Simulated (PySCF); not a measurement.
Several species in one continuum solvent.

All values: CAM-B3LYP/def2-SVPD (PySCF, non-relativistic), each on one gas-phase PBE0-D3(BJ)/def2-SVP geometry that isn't relaxed in the solvent. The solvent is an IEF-PCM continuum (Bondi radii, 1.10 Å for H, scaled by 1.2). Specific hydrogen bonds and non-electrostatic terms are outside this model. Spin–orbit coupling is left out although an atom past zinc is present.

Task: Order them by E(solvent) − E(gas) in acetonitrile (ε = 35.69), most negative first (kJ/mol).
A. `[C]=C=C=C=C=C=[C]` (heptacarbon) [singlet]
B. `[F:1][B:2]([F:3])[SiH2:4][N:5]1[CH2:6][CH2:7][CH2:8][CH2:9]1` with F1–B2–Si4–N5 -1°, B2–Si4–N5–C6 2°, Si4–N5–C6–C7 -169°, N5–C6–C7–C8 -32°, C6–C7–C8–C9 39°, C7–C8–C9–N5 -32°
C. `FC(F)(F)[CH]([GeH3])[GeH3]`

Result: A (-21.4), C (-9.8), B (-8.9).

| SMILES | charge | ΔE (kJ/mol) | polarisation term (kJ/mol) | HOMO shift (eV) | dipole gas (D) | dipole solvent (D) | atoms | lowest singlet, gas (eV) | lowest singlet, solvent (eV) |
| --- | --- | --- | --- | --- | --- | --- | --- | --- | --- |
| [C]=C=C=C=C=C=[C] | 0 | -21.4 | -28.8 | +0.28 | 0.01 | 0.01 | 7 | 1.59 | 1.57 |
| FC(F)(F)[CH]([GeH3])[GeH3] | 0 | -9.8 | -11.4 | +0.25 | 2.22 | 2.84 | 14 | 8.11 | 8.14 |
| FB(F)[SiH2]N1CCCC1 | 0 | -8.9 | -9.6 | +0.19 | 2.21 | 2.62 | 19 | 4.88 | 4.77 |

The polarisation term is half the interaction of the solute with the induced surface charges. Singlets are vertical TDDFT energies (frozen core, non-equilibrium response), the lowest in each medium.

Run times: 6 timed runs behind this (TDDFT CAM-B3LYP/def2-SVPD; inputs of 7 to 19 atoms) took 7.1 s to 11 min of wall time each (median 2.2 min), on one thread of Arm Neoverse N1 or Arm Neoverse V2. The hosts were shared with other jobs, which can slow a run.
